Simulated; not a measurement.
Reactions of C2H8BFSi (`B[SiH](F)CC`).

Computed with an electronic-structure code on PBE0-D4/def2-TZVP structures; ΔE is electronic, products minus reactants. CBS: MP2 limit from def2 TZ/QZ plus the TZ coupled-cluster correction, frozen cores. This one scheme is used for every species. Functionals use def2-TZVPP. def2 core potentials past Kr. For Br, Ga, I, Se outer-core shells are correlated without core-valence functions, which leaves a few kJ/mol of doubt a bond. Scalar relativity is left out up to krypton. One conformer a species, not always the lowest.

```csv
reaction,HF/CBS(def2) (kJ/mol),MP2/CBS(def2) (kJ/mol),PBE-D4 (kJ/mol),CCSD(T)/CBS(def2) (kJ/mol)
`B[SiH](F)CC` → BH₃ + `CC[Si]F`,163,183,178,175
`B[SiH](F)CC` + H₂ → `CC[SiH2]F` + BH₃,-71,-44,-26,-41
`B[SiH](F)CC` + `[OH][Ga]([Cl])[O][SiH3]` → `B[O][Ga]([Cl])[O][SiH3]` + `CC[SiH2]F`,-174,-165,-150,-160
`B[SiH](F)CC` + `C[Se]CC=N` → `B[SiH](F)CC=N` + `CC[Se]C`,-15,-5,-4,-5
`B[SiH](F)CC` → `B[Si](C)(C)F`,-54,-61,-59,-59
`B[SiH](F)CC` + `BrB1CN1` → `CC[SiH](F)Br` + `BB1CN1`,-69,-70,-70,-66
`B[SiH](F)CC` + ethanol → `BOCC` + `CC[SiH2]F`,-187,-187,-173,-180
`B[SiH](F)CC` + `C=N` → `B[SiH](F)CC=N` + CH₄,-36,-44,-45,-39
`B[SiH](F)CC` → `B[SiH2]F` + ethylene,111,155,153,143
`B[SiH](F)CC` + HI → `CC[SiH](F)I` + BH₃,-121,-138,-107,-121
```

Largest T1 diagnostic: 0.015, for `BB1CN1`.

Wall-clock times of runs on species here: PBE0-D4/def2-TZVP vibrational analysis (15 runs), 0.15 s to 2.8 min each. They ran on 2 to 4 threads of various AMD EPYC, Arm Neoverse and Intel Xeon processors (where recorded), plus one NVIDIA H100 GPU for 2 of the runs. Some shared hosts and GPUs; development build.
